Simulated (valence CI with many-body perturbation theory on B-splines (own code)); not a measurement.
Results of a calculation; reference values are marked as such.
# Sensitivity of CI+MBPT for Th XXVI

Level of theory: configuration interaction combined with many-body perturbation theory (CI+MBPT): five valence electrons over a frozen Dirac-Fock core [Kr] 4d10 4f14, radial functions for each j: 6 s, 6 p, 5 d, 3 f, 1 g, with the one-electron correlation potential Σ1, the two-electron term Σ2, the three-electron term Σ3, Breit, model QED; selected CI, second order for the rest, scaled by the run's own slope (own B-spline code, finite nucleus).

No measured levels were compared; by estimate levels hold to about 250 cm⁻¹ or 0.2 % of their energy and the worst to 1 %, as in measured heavy ions of charge 2 to 7; those with d or f electrons hold less well. The list stops below the first excitations out of the core.

The reference run has the lowest level (5s^2 5p1/2^2 5p3/2) J=3/2 and an ionisation energy of 726.118 eV. Its largest variational space holds 9998 state functions.

Levels are named by their leading jj configuration (3d3/2^4 stands for four electrons in 3d with j = 3/2), which in mixed levels can hold well under half, so a name can repeat and another be missing.

Changed runs:
A. core polarisation of operators on → off
B. Breit term on → off
C. scale of Σ1 1 → 0
D. correlating orbitals by l 3 3 3 2 1 → 2 2 1 1 0; natural orbitals for correlation on → off (bad on purpose)

Excitation energies of the reference run in cm⁻¹, and shifts in cm⁻¹:

```tsv
Level	Reference	A	B	C	D
(5s^2 5p1/2 5p3/2^2) J=3/2	440558	0	+5064	-5016	-446
(5s^2 5p1/2 5p3/2^2) J=5/2	466052	0	+5125	-5044	+4.8
(5s^2 5p1/2 5p3/2^2) J=1/2	498399	0	+5034	-5083	+305
(5s^2 5p1/2^2 5d3/2) J=3/2	783483	0	+1416	-3223	+377
(5s^2 5p1/2^2 5d5/2) J=5/2	883767	0	+2602	-4506	+86
(5s^2 5p3/2^3) J=3/2	944066	0	+10090	-10098	-61
(5s 5p1/2^2 5p3/2^2) J=5/2	955666	0	+2034	-5379	+152
(5s 5p1/2^2 5p3/2^2) J=1/2	1011450	0	+1789	-5797	+249
(5s 5p1/2^2 5p3/2^2) J=3/2	1019450	0	+1942	-5825	+179
Ionisation energy (eV)	726.118	0	+0.547	-2.171	-0.137
```

No effect on these energies: A.

Run times: 5 timed runs behind this needed 51 to 62 s of wall time each (median 59 s), on one thread of Arm Neoverse V2. The hosts were shared, so the times are rough.
